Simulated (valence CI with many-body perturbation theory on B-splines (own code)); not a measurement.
## Which ion has this spectrum?

A relativistic CI+MBPT calculation for an atom or ion with 39 electrons gives these levels (cm⁻¹):

```
   J  Parity       E     g
 3/2    even       0  0.74
 5/2    even  341396  1.06
 3/2    even  363866  1.16
 9/2    even  384140  1.03
 7/2    even  384424  1.04
 1/2    even  386195  1.80
 5/2    even  479728  1.22
 7/2    even  718445  1.13
 9/2    even  739568  1.13
 3/2    even  756182  1.11
 1/2    even  768532  1.53
 5/2    even  770948  1.32
11/2    even  777937  1.08
 5/2    even  810143  1.08
```

The energies are calculated, and their last digits are not significant.

Problem. Which is it?
A. Th51+
B. Rn47+
C. At46+
D. Ra49+

Solution. D. Ra49+, ground level (4d3/2^3) J=3/2.

The calculation behind this took 48 s on one thread of Arm Neoverse V2. The host was shared with other jobs, which can slow a run.
